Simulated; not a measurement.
# Abstraction of F: SiH(SiH3)F2 + C2H2FSi → SiH(SiH3)F + C2H2F2Si

Gas-phase species: SiH(SiH3)F2, singlet; C2H2FSi `C#C[SiH]F`, doublet; SiH(SiH3)F, doublet; C2H2F2Si `C#C[SiH](F)F`, singlet. A radical takes F: the energy is the difference in strength between two Si–F bonds in different surroundings.

Shapes, held fixed at every level: PBE0-D4/def2-TZVP. Programs: an electronic-structure code. The zero-point and thermal change to 298 K, harmonic and unscaled (PBE0-D4/def2-TZVP), is +0.7 kJ/mol.

```json
{"level": "MP2/def2-TZVPP", "kind": "perturbation theory", "ΔH(298 K) (kJ/mol)": "-32.4", "less CCSD(T)/CBS estimate": "-10.5"}
{"level": "HF/def2-TZVPP", "kind": "Hartree–Fock", "ΔH(298 K) (kJ/mol)": "-18.6", "less CCSD(T)/CBS estimate": "+3.3"}
{"level": "r2SCAN-D4/def2-TZVPP", "kind": "meta-GGA", "ΔH(298 K) (kJ/mol)": "-16.5", "less CCSD(T)/CBS estimate": "+5.4"}
{"level": "B3LYP-D4/def2-TZVPP", "kind": "global hybrid", "ΔH(298 K) (kJ/mol)": "-17.0", "less CCSD(T)/CBS estimate": "+4.9"}
{"level": "BHLYP-D4/def2-TZVPP", "kind": "global hybrid", "ΔH(298 K) (kJ/mol)": "-19.6", "less CCSD(T)/CBS estimate": "+2.3"}
{"level": "PBE0-D4/def2-TZVPP", "kind": "global hybrid", "ΔH(298 K) (kJ/mol)": "-17.7", "less CCSD(T)/CBS estimate": "+4.2"}
{"level": "wB97M-V/def2-TZVPP", "kind": "range-separated hybrid", "ΔH(298 K) (kJ/mol)": "-21.0", "less CCSD(T)/CBS estimate": "+0.9"}
{"level": "CCSD(T)/CBS estimate", "kind": "coupled cluster or CI", "ΔH(298 K) (kJ/mol)": "-21.9", "less CCSD(T)/CBS estimate": "0.0"}
```

The highest level, CCSD(T)/CBS estimate, gives ΔH(298 K) = -21.9 kJ/mol; the levels span -32.4 to -16.5. The column of differences is taken from that level and isn't an error. No measured value is set beside it here. Spin contamination: C2H2FSi (⟨S²⟩ up to 0.82). Open shells run unrestricted. The CBS estimate extrapolates MP2 from def2-TZVPP and def2-QZVPP and adds CCSD(T) − MP2 in the triple-zeta set, cores frozen.

Run times: 32 timed runs behind this (inputs of 6 to 8 atoms) took 2.7 s to 3.1 min of wall time each (median 11 s), on 2 threads (processor not recorded), plus one NVIDIA H100 GPU for 2 of the runs. For example: BHLYP-D4/def2-TZVPP single point (4 runs), 3 to 7.5 s each on 2 threads; PBE0-D4/def2-TZVP vibrational analysis (4 runs), 67 s to 2.3 min each on 2 threads. Each time covers all that its run computed. Some GPUs were shared, and the program was a development build.
